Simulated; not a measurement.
Species: the lawrencium ion Lr+. Configuration: [Hg] 5f14 6p4 7s2 6f2 (not the ground configuration). All-electron calculation, Dirac Kohn-Sham, LDA (Slater exchange, Perdew-Wang correlation), spin-unpolarised, spherical densities, finite nucleus; open shells fill j = l - 1/2 first; Fermi nuclear charge, rms radius 5.95 fm (estimated from 0.836 A^(1/3) + 0.57 fm). Program: a radial shooting solver on a logarithmic mesh with Libxc functionals.

Radial electron density D(r) = 4 pi r^2 rho(r):

r (bohr),D(r) (e/bohr)
0.0005778,22.49
0.0006835,27.70
0.0008085,33.93
0.0009565,41.31
0.001131,49.96
0.001338,59.97
0.001596,71.94
0.001888,84.74
0.002233,98.68
0.002642,113.4
0.003125,128.3
0.003697,142.6
0.004373,155.2
0.005173,165.1
0.00612,171.0
0.007239,172.4
0.008563,169.1
0.01013,162.3
0.01208,154.0
0.01429,148.6
0.0169,149.4
0.01999,158.3
0.02365,174.4
0.02798,192.1
0.0331,203.6
0.03915,202.3
0.04632,188.8
0.05479,172.8
0.06481,168.2
0.07667,180.9
0.09069,199.5
0.1081,201.8
0.1279,178.0
0.1513,146.7
0.179,135.6
0.2118,147.5
0.2505,154.1
0.2963,132.3
0.3505,92.98
0.4147,64.60
0.4905,56.92
0.5803,56.79
0.6864,51.42
0.812,40.71
0.9682,29.10
1.145,19.87
1.355,12.50
1.603,7.111
1.896,3.862
2.243,2.287
2.653,1.553
3.138,1.081
3.713,0.7273
4.392,0.5120
5.195,0.4041
6.146,0.3264
7.328,0.2302
8.669,0.1329
10.25,0.05822
12.13,0.01832
14.35,0.003924
16.97,0.0005440

D(r) has 5 maxima, at r = 0.00696, 0.0356, 0.101, 0.243, 0.549 bohr, and minima at 0.0154, 0.0623, 0.176, 0.502 bohr, inside which lie 2.16, 10.71, 30.43, 64.17 electrons.

Timing: the calculation behind this needed 0.25 s (wall time) on one thread (processor not recorded).
